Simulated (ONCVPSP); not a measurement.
**tungsten (W): ONCV pseudisation with PBE, scalar-relativistic reference atom.**

```json
{
 "Element": "W",
 "Generator": "ONCVPSP 4.0.1",
 "Type": "optimised norm-conserving Vanderbilt (ONCV)",
 "Functional": "PBE",
 "Relativity": "scalar-relativistic",
 "Frozen core": "[Kr] 4d10 4f14",
 "Valence charge": "14",
 "Reference configuration": "5s2 5p6 5d3 (charge +3)",
 "Partial waves": "5s: rc 1.30 bohr, ncon 4, nbas 7, qcut 11.7 1/bohr, 1 projector; 5p: rc 2.05 bohr, ncon 5, nbas 8, qcut 7.7 1/bohr, 2 projectors, debl 2.1 Ha; 5d: rc 2.50 bohr, ncon 3, nbas 8, qcut 5 1/bohr, 2 projectors, debl 0.7 Ha",
 "Local potential": "polynomial inside 1.15 bohr (lpopt 4, dvloc0 0 Ha)",
 "Core correction": "Teter function, fcfact 3.75, rcfact 1.15"
}
```

Problem. Is a potential produced?

Solution. No. ONCVPSP 4.0.1 stopped with "ERROR pspot: first pseudo wave function has node, program will stop": the optimised pseudo-wave of the first projector has a node, so the radial equation cannot be inverted for a potential. It happened in the s channel.

Time and hardware: the ONCVPSP run behind this lasted 0.31 s of wall time on one thread (processor not recorded).
